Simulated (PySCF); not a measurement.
B(F)3(OH2) (BF3H2O), SMILES B(F)(F)F.O (of its parts, which are bonded in the computed structure), neutral, multiplicity 1.

The structure is a stationary point at B3LYP-D3(BJ)/def2-SVP.

Calculation: CAM-B3LYP/def2-TZVP (PySCF).

Symmetry labels are those of the subgroup Cs that the program uses (full group Cs).

Computed valence orbital energies around the gap with their symmetry:
```tsv
orbital	symmetry	energy (eV)
HOMO−7	A"	-16.38
HOMO−6	A'	-14.77
HOMO−5	A'	-13.75
HOMO−4	A"	-13.72
HOMO−3	A"	-13.29
HOMO−2	A'	-13.17
HOMO−1	A'	-12.71
HOMO	A"	-12.54
LUMO	A'	0.45
LUMO+1	A"	2.43
LUMO+2	A'	3.07
LUMO+3	A'	4.06
```
